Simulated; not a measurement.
MgMe(vinyl) (C₃H₆Mg), relaxed as a singlet with RKS PBE-D4/def2-SVP, starting from the GFN1-xTB geometry. Force threshold 0.02 eV/Å.

Start:

```xyz
10

Mg    0.1591    0.1353    0.4810
C     0.4648   -0.4102    2.4811
H     0.9954   -1.3601    2.5638
H    -0.4751   -0.5000    3.0281
H     1.0680    0.3568    2.9711
C    -0.0644    0.7445   -1.5157
C    -0.6459   -0.0076   -2.4402
H     0.3070    1.7166   -1.8537
H    -1.0582   -0.9937   -2.2383
H    -0.7508    0.3184   -3.4773
```

| step | energy (eV) | largest force component (eV/Å) | SCF passes |
| --- | --- | --- | --- |
| 1 | -8639.8096 | 1.353 | 26 |
| 2 | -8639.8692 | 0.416 | 29 |
| 3 | -8639.8747 | 0.103 | 30 |
| 4 | -8639.8758 | 0.009 | 29 |

Force components are those of the run's own axes.

End:

```tsv
atom	x (Å)	y (Å)	z (Å)
Mg1	0.2139	0.1929	0.4791
C2	0.4679	-0.4065	2.4809
H3	0.9855	-1.3870	2.5600
H4	-0.5023	-0.5114	3.0128
H5	1.0740	0.3265	3.0564
C6	-0.0466	0.7734	-1.5215
C7	-0.6512	-0.0126	-2.4442
H8	0.3011	1.7534	-1.9130
H9	-1.0507	-1.0188	-2.2082
H10	-0.7916	0.2900	-3.5023
```

By distances, no bond broke or formed. The bond that changes most is C6–C7, from 1.33 to 1.35 Å (atoms count from 1).

No frequencies were taken in this run, so the end may be a saddle point.

Hardware: 4 threads of Arm Neoverse V1 on a shared host. Wall time 3.5 s.
